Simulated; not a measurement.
A geometry relaxed with B3LYP-D3(BJ)/def2-TZVPD, charge -1, multiplicity 3:

```xyz
10

C      2.1962     0.0406     0.0056
C      0.8442    -0.2492     0.1680
B     -0.3698     0.5893     0.0751
C     -1.9017     0.2305     0.2662
H      2.5316     1.0446    -0.2372
H      2.9660    -0.7180     0.1139
H      0.6425    -1.3080     0.4126
H     -2.3797     0.7893     1.0812
H     -2.0212    -0.8449     0.5040
H     -2.5081     0.4257    -0.6278
```

Q: Write the SMILES and the bond lengths and angles.

A: `C=C[B-]C`
Bond lengths (Å): C1–C2 1.392, C1–H5 1.086, C1–H6 1.086, C2–B3 1.478, C2–H7 1.105, B3–C4 1.585, C4–H8 1.098, C4–H9 1.108, C4–H10 1.098. Angles (°): C2–C1–H5 121.2, C2–C1–H6 122.1, H5–C1–H6 116.7, C1–C2–B3 132.2, C1–C2–H7 113.7, B3–C2–H7 114.0, C2–B3–C4 131.1, B3–C4–H8 113.3, B3–C4–H9 110.5, B3–C4–H10 113.3, H8–C4–H9 106.7, H8–C4–H10 105.9, H9–C4–H10 106.7.
